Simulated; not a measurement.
Reaction (ligand exchange at a Ta–O bond): `[CH3][Ta]([OH])([F])=[S]` + H–F → `[CH3][Ta]([F])([F])=[S]` + H₂O

Gas-phase electronic energies from the program, PBE0-D4/def2-TZVP geometries. CCSD(T)/CBS adds triple-zeta CCSD(T) − MP2 to the extrapolated MP2 energy (def2 sets, frozen cores). This one scheme is used for every species. DFT in def2-TZVPP. Elements past krypton have def2 core potentials. For Ta outer-core shells are correlated without core-valence functions, which leaves a few kJ/mol of doubt a bond. Each species was taken in one conformer, which may not be the lowest.

| level | ΔE (eV) |
| --- | --- |
| PBE-D4 | -0.28 |
| PBE-QIDH | -0.22 |
| revPBE | -0.33 |
| MP2/def2-TZVPP | -0.17 |

Q: What does CCSD(T)/CBS give? (Best estimate.)

A: the program gave: -0.21 eV. The listed levels differ from it by -0.07, -0.01, -0.12, 0.04 eV.

Largest T1 diagnostic among the species: 0.020, so the coupled-cluster value is less sure than usual.

Leaving LDA and LC-ωPBE aside and taking each functional with its dispersion term where it has one, the values, not all of them listed here, spread over 0.11 eV, from B97M-V to PBE-QIDH. LDA lies +0.08 eV from PBE without D4. In def2-TZVPP, CCSD(T) changes the Hartree–Fock value by +0.06 eV (the triples alone add +0.01 eV) and MP2 changes it by +0.10 eV. From PBE to PBE0 (25 % exact exchange), in def2-TZVPP and without D4, ΔE moves by +0.04 eV.

CCSD(T)/CBS has its own doubt, a few kJ/mol and more with outer-core shells, so smaller differences from it don't rank the levels.

Wall times of runs on species here (2 to 9 atoms): PBE-D4/def2-TZVPP single point (4 runs), 0.2 to 4.7 s each; PBE0-D4/def2-TZVP vibrational analysis (4 runs), 0.8 s to 16 min each. They ran on 2 to 4 threads of Arm Neoverse V2 (where recorded). Some hosts were shared with other jobs. The program was a development build.
